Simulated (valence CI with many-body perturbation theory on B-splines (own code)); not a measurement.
**No XXII: calculated level list**

Level of theory: relativistic CI+MBPT: three valence electrons over a frozen Dirac-Fock core [Xe] 4f14 5d10, radial functions for each j: 7 s, 7 p, 7 d, 7 f, 4 g, 2 h, with the one-electron correlation potential Σ1 (screened to all orders), the two-electron term Σ2, the three-electron term Σ3, Breit, model QED; selected single and double excitations, second order for the rest, scaled by the run's own slope (own B-spline code, finite nucleus).

No measured spectrum was set against this ion. As an estimate, terms of the open shell hold to a few per cent of their energy, and close levels can change places; configurations with another count of f electrons can be misplaced by thousands of cm⁻¹. Excitations out of the core, of the other parity, are not computed and may begin above about 123 eV (a cautious bound); beyond it only levels of the ground parity were kept, without lifetimes.

Levels 1 to 45 of 199, with energies above the lowest level, (5f5/2 6s^2) J=5/2. "Leading %" is the weight of the configuration and term that name the level; weights of strongly mixed levels are sums over their largest components and can fall short. In the jj column 3d3/2^4 stands for four electrons in 3d with j = 3/2. Lifetimes count E1, E2, E3, M1 and M2 decay at the calculated energies, and are blank where another channel may lead or the interval is too uncertain; long ones can be off by a factor of two.

```tsv
No.	Configuration	Term	J	E (eV)	Leading %	Lifetime	g	Leading jj
1	5f 6s2	2F°	5/2	0.000	99		0.855	5f5/2 6s^2 (99 %)
2	5f 6s2	2F°	7/2	3.978	99	2.61 ms	1.141	5f7/2 6s^2 (99 %)
3	5f2 6s	4H	7/2	13.386	87	22.7 μs	0.694	5f5/2^2 6s (97 %)
4	5f2 6s	4H	9/2	14.290	59	9.42 μs	0.984	5f5/2^2 6s (91 %)
5	5f2 6s	4F	3/2	14.849	81	1.05 μs	0.478	5f5/2^2 6s (90 %)
6	5f2 6s	4F	5/2	15.552	61	1.36 μs	1.048	5f5/2^2 6s (86 %)
7	5f2 6s	4H	11/2	17.334	91	2.17 ms	1.127	5f5/2 5f7/2 6s (96 %)
8	5f2 6s	4H	9/2	17.795	34	1.46 μs	1.091	5f5/2 5f7/2 6s (93 %)
9	5f2 6s	4F	7/2	17.903	86	3.68 μs	1.184	5f5/2 5f7/2 6s (98 %)
10	5f2 6s	2H	9/2	18.827	59	2.69 μs	1.042	5f5/2 5f7/2 6s (95 %)
11	5f2 6s	2F	5/2	19.058	42	762 ns	1.025	5f5/2 5f7/2 6s (86 %)
12	5f2 6s	4P	1/2	19.182	79	299 ms	2.438	5f5/2^2 6s (82 %)
13	5f2 6s	2G	7/2	19.246	52	886 ns	0.974	5f5/2 5f7/2 6s (93 %)
14	5f2 6s	4H	13/2	19.560	79	7.37 ms	1.197	5f5/2 5f7/2 6s (58 %)
15	6s2 6p	2P°	1/2	19.672	99	110 μs	0.664	6s^2 6p1/2 (99 %)
16	5f2 6s	4P	3/2	20.697	64	767 ns	1.381	5f5/2 5f7/2 6s (93 %)
17	5f2 6s	4P	5/2	20.731	48	2.61 μs	1.268	5f5/2 5f7/2 6s (99 %)
18	5f2 6s	2I	11/2	21.004	53	12.3 ms	1.001	5f5/2 5f7/2 6s (89 %)
19	5f2 6s	4P	3/2	21.751	32	400 ns	1.222	5f5/2 5f7/2 6s (84 %)
20	5f2 6s	2G	9/2	22.287	49	604 ns	1.199	5f7/2^2 6s (97 %)
21	5f2 6s	2I	13/2	22.929	79	1.74 ms	1.108	5f7/2^2 6s (58 %)
22	5f2 6s	2P	1/2	23.024	84	195 μs	0.952	5f5/2 5f7/2 6s (90 %)
23	5f2 6s	2F	7/2	23.538	66	1.23 μs	1.076	5f7/2^2 6s (95 %)
24	5f2 6s	2H	11/2	23.671	47	1.18 ms	1.014	5f7/2^2 6s (85 %)
25	5f2 6s	2D	5/2	24.715	50	340 ns	1.338	5f7/2^2 6s (98 %)
26	5f2 6s	2P	3/2	25.956	67	127 ns	1.177	5f7/2^2 6s (85 %)
27	5f3	4I°	9/2	29.642	70	1.10 μs	0.789	5f5/2^3 (93 %)
28	5f2 6s	2S	1/2	30.027	82	8.58 μs	1.944	5f7/2^2 6s (91 %)
29	5f 6s 6p	4G	5/2	31.913	65	2.46 ns	0.718	5f5/2 6s 6p1/2 (99 %)
30	5f3	4F°	3/2	32.086	42	111 ns	0.760	5f5/2^3 (92 %)
31	5f3	4I°	11/2	32.831	91	2.20 μs	0.975	5f5/2^2 5f7/2 (97 %)
32	5f3	4G°	5/2	33.659	50	428 ns	0.779	5f5/2^3 (85 %)
33	5f 6s 6p	4G	7/2	34.198	46	256 ps	1.014	5f5/2 6s 6p1/2 (94 %)
34	5f3	2G°	9/2	34.369	35	375 ns	1.008	5f5/2^2 5f7/2 (92 %)
35	5f3	4I°	13/2	34.800	64	1.39 μs	1.051	5f5/2^2 5f7/2 (73 %)
36	5f 6s 6p	4F	3/2	34.914	53	256 ps	0.632	5f5/2 6s 6p1/2 (98 %)
37	5f3	4S°	3/2	35.091	44	172 ns	1.376	5f5/2^2 5f7/2 (96 %)
38	5f 6s 6p	2D	5/2	35.126	26	224 ps	1.065	5f5/2 6s 6p1/2 (95 %)
39	5f3	4F°	5/2	35.130	63	245 ns	0.954	5f5/2^2 5f7/2 (95 %)
40	5f3	2G°	7/2	35.350	50	286 ns	1.014	5f5/2^2 5f7/2 (97 %)
41	5f3	2K°	15/2	36.167	42	6.39 μs	1.086	5f5/2^2 5f7/2 (74 %)
42	5f3	4G°	7/2	36.269	64	830 ns	1.064	5f5/2^2 5f7/2 (90 %)
43	5f 6s 6p	4D	7/2	36.463	40	1.73 ns	1.241	5f7/2 6s 6p1/2 (97 %)
44	5f3	2H°	11/2	37.212	43	87.8 ns	1.074	5f5/2^2 5f7/2 (82 %)
45	5f3	4D°	1/2	37.250	55	509 ns	0.299	5f5/2^2 5f7/2 (97 %)
```

The ionisation energy to 6s2 1S_0 of the next ion comes out as 461.81 eV (NIST: 475 ± 24 eV (theoretical)). All 199 levels together are meant to be complete up to 122.657 eV.

The run behind this needed 2.7 min of wall time on one thread of Intel Xeon at 2.3 GHz. The host was shared with other jobs.
